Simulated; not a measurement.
Results of a calculation; reference values are marked as such.
Species: Fm II. Configuration: [Rn] 5f12 7s1. Level of theory: Dirac Kohn-Sham, HCTH/407, spin-unpolarised, spherical densities, finite nucleus; open shells are shared between the two j in proportion to 2j + 1; Fermi nuclear charge, rms radius 5.89 fm (estimated from 0.836 A^(1/3) + 0.57 fm) (a radial shooting solver on a logarithmic mesh with Libxc functionals).

Normalised radial functions P(r) = r R(r) (large component), r in bohr:

r	7s1/2
0.0005871	0.0200
0.000815	0.0244
0.001131	0.0293
0.001571	0.0346
0.002163	0.0397
0.003003	0.0439
0.004168	0.0457
0.005786	0.0429
0.007968	0.0333
0.01106	0.0141
0.01536	-0.0145
0.02132	-0.0465
0.02959	-0.0664
0.04075	-0.0530
0.05657	0.0054
0.07853	0.0773
0.109	0.0818
0.1501	-0.0223
0.2084	-0.1265
0.2893	-0.0411
0.4016	0.1534
0.5531	0.1234
0.7678	-0.1582
1.066	-0.2781
1.48	-0.0167
2.038	0.3783
2.828	0.5974
3.926	0.5255
5.451	0.2966
7.506	0.0922
10.42	0.0121
14.46	0.0006

7s1/2: eigenvalue -9.523 eV, 6 radial nodes at r = 0.0131, 0.0552, 0.142, 0.309, 0.647, 1.50 bohr, <r> = 3.57 bohr, 90 % of the charge inside 5.25 bohr.

Run time: the calculation behind this took 0.3 s of wall time on one thread (processor not recorded).
